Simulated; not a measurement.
Counterpoise correction, worked out

The pair of Cl⁻ (SMILES [Cl-], atom 1) and C$_{2}$H$_{6}$O (SMILES COC, atoms 2–10), both closed shells, in one local arrangement (a lower one may exist), relaxed at PBE0-D4/def2-TZVPD:

```xyz
10
angstrom
Cl 1.3809 1.4134 -2.4190
C -0.2824 -1.1384 -0.3381
O -0.9375 -0.2761 0.5627
C -0.1151 0.8166 0.8999
H 0.1184 -0.5876 -1.1998
H -1.0131 -1.8820 -0.6665
H 0.5533 -1.6612 0.1559
H 0.2808 1.3114 0.0028
H -0.7226 1.5132 1.4835
H 0.7374 0.4905 1.5185
```

Program: an electronic-structure code. Basis: def2-TZVPPD. Cores are frozen in the correlated methods.

CCSD(T) total energies in eV:

| system | geometry | basis functions | energy |
| --- | --- | --- | --- |
| pair | pair | all | -16723.89440 |
| Cl⁻ | as in the pair | all (partner as ghosts) | -12511.64776 |
| C$_{2}$H$_{6}$O | as in the pair | all (partner as ghosts) | -4211.91486 |
| Cl⁻ | as in the pair | its own | -12511.60949 |
| C$_{2}$H$_{6}$O | as in the pair | its own | -4211.91079 |
| Cl⁻ | free (PBE0-D4 minimum) | its own | -12511.60949 |
| C$_{2}$H$_{6}$O | free (PBE0-D4 minimum) | its own | -4211.92015 |

(1) Work out the interaction energy with and without the counterpoise correction, the superposition error, and the binding energy from the relaxed fragments.

No T1 diagnostic of these runs exceeds 0.011.

Results:

(1) Without correction: -16723.89440 − (-12511.60949) − (-4211.91079) = -0.37412 eV.
With correction (each fragment in the whole basis): -16723.89440 − (-12511.64776) − (-4211.91486) = -0.33178 eV = -7.65 kcal/mol.
The superposition error is the difference, 0.04234 eV, 11 % of the uncorrected value: each fragment borrows its partner's functions.
Deformation from the free shapes: 0.00000 eV for Cl⁻ and 0.00936 eV for C$_{2}$H$_{6}$O.
Binding energy from relaxed fragments: -0.33178 + 0.00000 + 0.00936 = -0.32242 eV = -7.44 kcal/mol (electronic, without zero-point energy; negative means bound). For comparison, the corrected interaction energy by CCSD(T) at an estimated basis limit (MP2 extrapolated from triple and quadruple zeta, plus CCSD(T) − MP2 in triple zeta) is -0.362 eV; triple zeta with the correction binds less.

For scale, one of the runs: CCSD(T)/def2-TZVPPD, 267 basis functions, launched by `dft run in.yaml --threads 4 --pin off --events-out ev --progress --plain --max-ram 9574MiB`. The run took 2.8 min on 4 CPU threads of an Arm Neoverse V1 (shared host), with 6.8 GiB of host memory at its peak.
